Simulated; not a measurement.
Au(PMe3)H (C3H10AuP), relaxed as a singlet with RKS PBE0-D4/def2-SVP, starting from the GFN2-xTB geometry. Force threshold 0.02 eV/Å.

In the def2 sets Au takes a core potential; there is no spin–orbit coupling. The relaxation made no stability test and no search for a lower SCF solution. No other spin state of charge 0 was run.

Start:

| atom | x (Å) | y (Å) | z (Å) |
| --- | --- | --- | --- |
| Au1 | 1.102 | -1.223 | 2.042 |
| C2 | 0.893 | 1.429 | -0.234 |
| C3 | 0.124 | -1.073 | -1.313 |
| C4 | -1.619 | 0.310 | 0.438 |
| P5 | 0.144 | -0.163 | 0.277 |
| H6 | 0.370 | 1.859 | -1.088 |
| H7 | 1.938 | 1.255 | -0.491 |
| H8 | 0.855 | 2.119 | 0.608 |
| H9 | 1.150 | -1.307 | -1.594 |
| H10 | -0.419 | -2.007 | -1.173 |
| H11 | -0.349 | -0.487 | -2.101 |
| H12 | -2.206 | -0.587 | 0.630 |
| H13 | -1.723 | 0.982 | 1.289 |
| H14 | -1.982 | 0.801 | -0.465 |
| H15 | 1.724 | -1.907 | 3.176 |

(1) Estimate the energy that the relaxation releases and the steps that it takes.

(2) Does the start keep its bonding and symmetry?

(3) Predict the relaxed structure.

Results:

(1) 7.8 kcal/mol, in 5 steps; 13 s on 4 threads of Arm Neoverse V1 on a shared host. No frequencies were taken in this run, so the end may be a saddle point.

(2) By distances, no bond broke or formed. The bond that changes most is Au1–H15, from 1.46 to 1.62 Å (atoms count from 1). Point group C3v at the start, C3v at the end, both within 0.05 Å.

(3) 
Cartesian coordinates in Å:
```
Au 1.1055 -1.2282 2.0561
C 0.9030 1.4517 -0.2460
C 0.1216 -1.0834 -1.3394
C -1.6406 0.3157 0.4410
P 0.1190 -0.1326 0.2228
H 0.3982 1.9138 -1.1087
H 1.9596 1.2732 -0.4934
H 0.8674 2.1405 0.6104
H 1.1586 -1.3257 -1.6137
H -0.4185 -2.0293 -1.1881
H -0.3512 -0.5188 -2.1580
H -2.2244 -0.5951 0.6379
H -1.7400 0.9771 1.3139
H -2.0426 0.8227 -0.4500
H 1.7845 -1.9817 3.3151
```
Bond lengths: 3 × C–P 1.83 Å; 1 × Au–P 2.35 Å; 9 × C–H 1.10 Å; 1 × Au–H 1.62 Å.
